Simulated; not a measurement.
Program: an electronic-structure code.

The input (input.yaml):

```yaml
crystal:
  periodic: [false, false, false]
  atoms:
    - { symbol: C, position_ang: [-1.271495, -0.154283, 0.80716] }
    - { symbol: C, position_ang: [0.101319, 0.29922, 0.289688] }
    - { symbol: Al, position_ang: [1.584986, -0.619136, 1.216308] }
    - { symbol: C, position_ang: [0.194826, 0.212885, -1.221852] }
    - { symbol: O, position_ang: [-0.802897, 1.045512, -1.789296] }
    - { symbol: H, position_ang: [-1.46317, -1.209058, 0.567177] }
    - { symbol: H, position_ang: [-1.352132, -0.046693, 1.894926] }
    - { symbol: H, position_ang: [-2.074573, 0.431449, 0.347141] }
    - { symbol: H, position_ang: [0.2196, 1.366803, 0.550563] }
    - { symbol: H, position_ang: [2.8572, -1.174372, 0.418674] }
    - { symbol: H, position_ang: [1.518649, -0.798299, 2.802786] }
    - { symbol: H, position_ang: [0.055494, -0.834264, -1.545174] }
    - { symbol: H, position_ang: [1.197825, 0.522564, -1.561582] }
    - { symbol: H, position_ang: [-0.778533, 0.928573, -2.747619] }
basis:
  gaussian: { orbitals: "6-31G*" }
hamiltonian:
  xc: pbe0
  dispersion: d4
neb:
  order_check: false
  images: 7
  f_tol: 0.05
  max_iterations: 8
  max_displacement: 0.5
  optimiser: fire
  final_atoms:
    - { symbol: C, position_ang: [-2.16224584, 0.0290343, 1.11749811] }
    - { symbol: C, position_ang: [-0.70200116, 0.17410842, 0.81625734] }
    - { symbol: Al, position_ang: [1.96985011, -0.33269271, -0.22444919] }
    - { symbol: C, position_ang: [0.07716817, -0.72133698, 0.18087358] }
    - { symbol: O, position_ang: [1.46364813, 0.84436161, -1.83068177] }
    - { symbol: H, position_ang: [-2.55864325, -0.9143778, 0.7279962] }
    - { symbol: H, position_ang: [-2.34304519, 0.05681292, 2.20030633] }
    - { symbol: H, position_ang: [-2.74567659, 0.85403294, 0.68668286] }
    - { symbol: H, position_ang: [-0.25168469, 1.10202921, 1.18563778] }
    - { symbol: H, position_ang: [2.70572043, 0.70550515, 0.74505549] }
    - { symbol: H, position_ang: [2.81932055, -1.42893333, -1.04096388] }
    - { symbol: H, position_ang: [-0.43434859, -1.63711497, -0.14003773] }
    - { symbol: H, position_ang: [0.49392639, 0.8591418, -1.73569794] }
    - { symbol: H, position_ang: [7.65511051, 6.38033042, 3.34042283] }
  initial_path: idpp
```

Launched with:

```bash
$ dft run input.yaml --threads 2 --pin off --max-ram 3072MiB --backend cpu --events-out ev --progress --plain --runs-dir out
```

Task: Is this a sound run?

Result: One atom of the last end point was typed 6 Å (or 6 cell lengths) along each axis away from where it belongs. The program accepted the input, but its numbers aren't properties of this system. The calculation hadn't finished when its time ran out.

```
NEB end point (image 0): max|allowed force component| = 1.390e-2 eV/Å (the criterion of neb.relax_end_points is 1.000e-2)
WARN: NEB end point (image 8): max|allowed force component| = 2.542e0 eV/Å (the criterion of neb.relax_end_points is 1.000e-2). That is over neb.f_tol: it is no minimum, so the barrier can be far off. Relax it first
NEB iter   1: max|band force component| = 5.533e0 eV/Å  barrier→ = 11.8045 eV  barrier← = 4.6317 eV  Δτ_max = 0.1081 Å  (933 SCF iters)
NEB iter   2: max|band force component| = 4.762e0 eV/Å  barrier→ = 10.7685 eV  barrier← = 3.5957 eV  Δτ_max = 0.1912 Å  (292 SCF iters)
NEB iter   3: max|band force component| = 9.732e0 eV/Å  barrier→ = 9.3038 eV  barrier← = 2.1310 eV  Δτ_max = 0.0401 Å  (301 SCF iters)
NEB iter   4: max|band force component| = 4.664e0 eV/Å  barrier→ = 9.1477 eV  barrier← = 1.9749 eV  Δτ_max = 0.0515 Å  (259 SCF iters)
Error: SIGTERM received: run cancelled behind 446 evaluations of the mean field
```

Time and hardware: the PBE0-D4/6-31G* path search behind this (14 atoms in its input) was stopped at its time limit after 90 s of wall time on 2 threads of Arm Neoverse V2, with a peak memory of 0.22 GiB. The host was shared, and the program was a development build.
